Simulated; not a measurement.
Reactions of `FCB[O][GaH2]`.

Computed with an electronic-structure code on PBE0-D4/def2-TZVP structures; ΔE is electronic, products minus reactants. CBS: MP2 limit from def2 TZ/QZ plus the TZ coupled-cluster correction, frozen cores. This one scheme is used for every species. For Ga outer-core shells are correlated without core-valence functions, which leaves a few kJ/mol of doubt a bond. Scalar relativity is left out up to krypton. One conformer a species, not always the lowest. Close contacts that the SMILES don't draw, and that count in the energies: Ga···F 2.18 Å in `FCB[O][GaH2]`; Ga···S 2.53 Å in `S[PH][GaH2]`; Ga···S 2.65 Å in `F[SiH](S)[O][GaH2]`.

**Question.** Order these by ΔE at CCSD(T)/CBS, lowest first. (Best estimate.)
A. `FCB[O][GaH2]` + NH₃ → `NBCF` + `[OH][GaH2]`
B. `FCB[O][GaH2]` + `PS` → `S[PH][GaH2]` + `OBCF`
C. `FCB[O][GaH2]` + `[SiH3][SiH2]S` → `[SiH3][SiH2][S][GaH2]` + `OBCF`
D. `FCB[O][GaH2]` + `O[SiH](F)S` → `F[SiH](S)[O][GaH2]` + `OBCF`
E. `FCB[O][GaH2]` + NH₃ → `NCF` + `B[O][GaH2]`

**Answer.** C (+0.07 eV), D (+0.17 eV), A (+0.40 eV), B (+0.54 eV), E (+0.91 eV).

Largest T1 diagnostic: 0.016, for `B[O][GaH2]`.

Wall times of runs on species here (4 to 11 atoms): PBE0-D4/def2-TZVP relaxation (13 runs), 2.4 to 61 s each; PBE0-D4/def2-TZVP vibrational analysis (13 runs), 7.5 s to 1.9 min each. They ran on 2 to 4 threads of various AMD EPYC, Arm Neoverse and Intel Xeon processors (where recorded). Some hosts were shared with other jobs. The program was a development build.
